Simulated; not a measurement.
`[AlH2][PH][SiH]1C[SiH2]1` and `FC[SiH]1C[SiH2]1` differ in one atom or group.

PBE0-D4/def2-TZVP geometries, multiplicity 1. Each molecule was computed in one conformer, which needn't be the lowest. `FC[SiH]1C[SiH2]1` holds a close contact that its SMILES doesn't draw: H···Si 1.63 Å.

| property | `[AlH2][PH][SiH]1C[SiH2]1` |
| --- | --- |
| LUMO energy (B3LYP/def2-TZVPP) / eV | -1.67 |
| LUMO energy (PBE/def2-TZVPP) / eV | -2.27 |
| ideal-gas entropy at 298 K and 1 bar (rigid rotor, harmonic PBE0-D4/def2-TZVP) / J/(mol·K) | 380 |
| size of the dipole moment (ωB97M-V/def2-TZVPP) / D | 3.12 |
| size of the dipole moment (PBE/def2-TZVPP) / D | 3.11 |
| HOMO energy (ωB97M-V/def2-TZVPP) / eV | -8.68 |

Task: What does the change do to each property? (Estimate.)

Result: the program gave:
```csv
property,`FC[SiH]1C[SiH2]1`,shift
LUMO energy (B3LYP/def2-TZVPP) / eV,-1.23,0.44
LUMO energy (PBE/def2-TZVPP) / eV,-1.89,0.38
"ideal-gas entropy at 298 K and 1 bar (rigid rotor, harmonic PBE0-D4/def2-TZVP) / J/(mol·K)",353,-27
size of the dipole moment (ωB97M-V/def2-TZVPP) / D,0.35,-2.77
size of the dipole moment (PBE/def2-TZVPP) / D,0.41,-2.70
HOMO energy (ωB97M-V/def2-TZVPP) / eV,-8.38,0.30
```

The zero-point energy changes by 14.2 kJ/mol with -3 modes. Dipoles are sizes alone; their direction can turn. Modes under 60 cm⁻¹, often nearly free rotors, make the harmonic entropy too high.

Positive LUMOs are unbound, so they and the gaps depend on the basis.

B3LYP here is the variant with VWN-RPA as its local correlation; programs differ in this.

Wall times of runs on species here (12 to 13 atoms): PBE0-D4/def2-TZVPP single point (2 runs), 3.8 to 5 s each; B97M-V/def2-TZVPP single point (2 runs), 11 to 13 s each; wB97M-V/def2-TZVPP single point (2 runs), 14 to 18 s each; PBE0-D4/def2-TZVP relaxation (2 runs), 42 to 69 s each; PBE0-D4/def2-TZVP vibrational analysis (2 runs), 3 to 4.7 min each. They ran on 4 threads of Arm Neoverse V2. The hosts were shared with other jobs. The program was a development build.
